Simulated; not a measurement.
Molecule: C2Si (charge 0, singlet). SMILES: [C]1[C][Si]1
Geometry from a B3LYP-D3(BJ)/def2-TZVP optimisation:
```xyz
3

Si    -0.0008    -0.0239    -0.7996
C      0.6312     0.0263     0.9323
C     -0.6292     0.0295     0.9335
```

Computed values are from the program. Conventions: valence correlation only, UHF/UKS for unpaired electrons, spin-orbit terms neglected. Non-relativistic. Basis-set limits of correlation are two-point, X^-3; Hartree-Fock from the larger set. [CCSD(T)-MP2]/basis is that difference in the basis named.

The atomisation energy De comes out as 1247.0 kJ/mol at CCSD(T)/CBS(aug-cc-pV(T+d)Z,aug-cc-pV(Q+d)Z), the enthalpy of formation, 298 K (by atomisation, measured atoms) comes out as 644.6 kJ/mol at CCSD(T)/CBS(aug-cc-pV(T+d)Z,aug-cc-pV(Q+d)Z) and the vertical electron affinity (to the doublet; negative means unbound) is 1.15 eV at RI-MP2/CBS(aug-cc-pV(T+d)Z,aug-cc-pV(Q+d)Z)+[CCSD(T)-MP2]/aug-cc-pV(T+d)Z. The vertical triplet-singlet gap comes out as 1.97 eV at RI-MP2/CBS(aug-cc-pV(T+d)Z,aug-cc-pV(Q+d)Z)+[CCSD(T)-MP2]/aug-cc-pV(T+d)Z, the total energy comes out as -364.9933 Eh at CCSD(T)/CBS(aug-cc-pV(T+d)Z,aug-cc-pV(Q+d)Z) and the dipole moment is 2.41 D at CCSD(T)/aug-cc-pV(D+d)Z. The zero-point energy is 16.5 kJ/mol at B3LYP-D3(BJ)/def2-TZVP, harmonic and the highest harmonic wavenumber is 1839 cm⁻¹ at B3LYP-D3(BJ)/def2-TZVP. The entropy, 298 K, 1 atm is 61.1 cal/(mol K), RRHO at B3LYP-D3(BJ)/def2-TZVP. The T1 diagnostic comes out as 0.021 at CCSD/aug-cc-pV(Q+d)Z.

In the largest basis the Hartree-Fock reference is not the lowest determinant (it is unstable), so HF and MP2 rows are strained.
